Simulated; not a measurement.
A CCSD(T) single point on `COB[SiH2][SiH3]`.

```yaml
crystal:
  periodic: [false, false, false]
  atoms:
    - {symbol: C, position_ang: [-2.168766, 1.505145, 1.146097]}
    - {symbol: O, position_ang: [-0.946360, 1.265088, 0.471991]}
    - {symbol: B, position_ang: [-0.077889, 0.323564, 0.866850]}
    - {symbol: Si, position_ang: [1.594532, 0.028043, -0.229068]}
    - {symbol: Si, position_ang: [1.233396, -1.796692, -1.655577]}
    - {symbol: H, position_ang: [-2.990953, 1.349585, 0.445343]}
    - {symbol: H, position_ang: [-2.184559, 2.543112, 1.482864]}
    - {symbol: H, position_ang: [-2.282602, 0.836107, 2.003161]}
    - {symbol: H, position_ang: [-0.339912, -0.349600, 1.834362]}
    - {symbol: H, position_ang: [1.965878, 1.206852, -1.062519]}
    - {symbol: H, position_ang: [2.755143, -0.315385, 0.643283]}
    - {symbol: H, position_ang: [0.913034, -3.016333, -0.863458]}
    - {symbol: H, position_ang: [2.430997, -2.085090, -2.491108]}
    - {symbol: H, position_ang: [0.085160, -1.523395, -2.563323]}
basis:
  gaussian: {orbitals: def2-TZVPP}
correlation: {method: ccsd_t}
```

```sh
$ dft run in.yaml --threads 4 --pin off --events-out ev --progress --plain --max-ram 10444MiB
```

Log, shortened:

```
Functional definition: HF
1754 factors; integrals over basis functions are off by at most 1.0e-3 eV
mean field evaluation 1: about -19605.2643 eV, gradient 3.3e1 eV
mean field evaluation 2: about -19605.5387 eV, gradient 3.3e1 eV
mean field evaluation 4: about -19608.7915 eV, gradient 5.1e0 eV
mean field evaluation 8: about -19608.8846 eV, gradient 2.5e-1 eV
mean field evaluation 16: about -19608.8851 eV, gradient 2.6e-6 eV
mean field -19608.88506015 eV, -720.6132345808 hartree, gradient 2.6e-6 eV, S^2 0.000000; 0 other end points of the search recorded, 0 dependent functions left out
13 core orbitals not correlated: weight in the atoms' cores, before any rotation towards them, 1.000 or more for the frozen orbitals, at most 0.000 for the correlated occupied ones
reference -19608.88506015 eV, -720.6132345808 hartree; 15, 15 occupied and 275, 275 virtual orbitals, 1754 factors
second order -20.79861627 eV of doubles, -0.00000000 eV of singles
cycle   1  -21.91685362 eV  change    -1.1e0 eV  update   1.1e-1
cycle   2  -22.56498669 eV  change   -6.5e-1 eV  update   3.6e-2
cycle   3  -22.70476264 eV  change   -1.4e-1 eV  update   2.0e-2
cycle   4  -22.69153246 eV  change    1.3e-2 eV  update   5.8e-3
cycle   5  -22.68984124 eV  change    1.7e-3 eV  update   2.7e-3
cycle   6  -22.69000002 eV  change   -1.6e-4 eV  update   7.9e-4
cycle   7  -22.68960563 eV  change    3.9e-4 eV  update   3.0e-4
cycle   8  -22.68965803 eV  change   -5.2e-5 eV  update   1.0e-4
cycle   9  -22.68971697 eV  change   -5.9e-5 eV  update   3.5e-5
cycle  10  -22.68970794 eV  change    9.0e-6 eV  update   1.4e-5
perturbative correction -0.84112639 eV, -0.0309108248 hartree
Total energy: -19632.41589448 eV, -721.4779767927 hartree
```

Run time 16 min (4 threads of an Arm Neoverse V2 on a shared host); peak host memory 3.8 GiB.

Correlation energy per correlated electron: -0.784 eV. T1 diagnostic: 0.0146.
